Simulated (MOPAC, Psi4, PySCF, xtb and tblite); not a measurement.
Torsional profile of C11H9NS, SMILES c1(cnccc1)C=Cc1cccs1. Scanned: dihedral C1–C2–C3–S7; all other coordinates were relaxed at GFN2-xTB. Points at φ and −φ are mirror images.

Atom numbering (GFN2-xTB optimised geometry, Å):
```
22

C     -0.2109    -0.3820    -0.3199
C      0.7833     0.4684    -0.0106
C      2.1782     0.1842    -0.1564
C      2.8170    -0.9423    -0.6142
C      4.2180    -0.8294    -0.6043
C      4.6473     0.3758    -0.1418
S      3.3436     1.4009     0.2925
C     -1.6268    -0.1226    -0.1833
C     -2.1703     1.0729     0.2992
C     -3.5426     1.2084     0.3861
C     -4.3439     0.1469    -0.0108
N     -3.8519    -0.9922    -0.4699
C     -2.5437    -1.1174    -0.5512
H      0.0360    -1.3604    -0.7100
H      0.5592     1.4513     0.3807
H      2.2990    -1.8230    -0.9471
H      4.8823    -1.6112    -0.9274
H      5.6538     0.7264    -0.0289
H     -1.5284     1.8864     0.6028
H     -3.9853     2.1211     0.7552
H     -5.4230     0.2059     0.0389
H     -2.1912    -2.0681    -0.9330
```

- GFN2-xTB (xtb and tblite)
- RKS-B3LYP/6-31G* = restricted B3LYP/6-31G*, spherical d, density fitting // GFN2-xTB (PySCF)
- PM3, restricted, heats of formation // GFN2-xTB (MOPAC)
- PBE/def2-SVP // GFN2-xTB (Psi4)
- RKS-B3LYP/LANL2DZ = restricted B3LYP/LANL2DZ, with its core potentials past Ne // GFN2-xTB in PySCF
- PBE-D3(BJ)/def2-SVP // GFN2-xTB (Psi4)

Energies in mEh, each method relative to its own lowest point.

| φ / ° | GFN2-xTB | RKS-B3LYP/6-31G* | PM3 | PBE/def2-SVP | RKS-B3LYP/LANL2DZ | PBE-D3(BJ)/def2-SVP |
|---|---|---|---|---|---|---|
| -150 | 2.9 | 2.6 | 0.5 | 3.2 | 3.2 | 3.4 |
| -120 | 7.4 | 6.5 | 2.3 | 8.3 | 7.5 | 8.4 |
| -90 | 11.0 | 9.9 | 2.8 | 12.4 | 10.9 | 12.6 |
| -60 | 7.6 | 6.8 | 3.0 | 8.3 | 7.8 | 8.4 |
| -30 | 2.2 | 1.8 | 2.0 | 2.3 | 2.3 | 2.3 |
| 0 | 0.0 | 0.0 | 1.3 | 0.0 | 0.0 | 0.0 |
| 30 | 2.2 | 1.8 | 2.0 | 2.3 | 2.3 | 2.3 |
| 60 | 7.6 | 6.8 | 3.0 | 8.3 | 7.8 | 8.4 |
| 90 | 11.0 | 9.9 | 2.8 | 12.4 | 10.9 | 12.6 |
| 120 | 7.4 | 6.5 | 2.3 | 8.3 | 7.5 | 8.4 |
| 150 | 2.9 | 2.6 | 0.5 | 3.2 | 3.2 | 3.4 |
| 180 | 1.4 | 1.5 | 0.0 | 1.6 | 1.8 | 1.7 |

Root-mean-square difference from the PBE-D3(BJ)/def2-SVP profile, itself a level with limits, after the best constant shift (mEh): GFN2-xTB 0.5, RKS-B3LYP/6-31G* 0.9, PM3 3.4, PBE/def2-SVP 0.1, RKS-B3LYP/LANL2DZ 0.6.
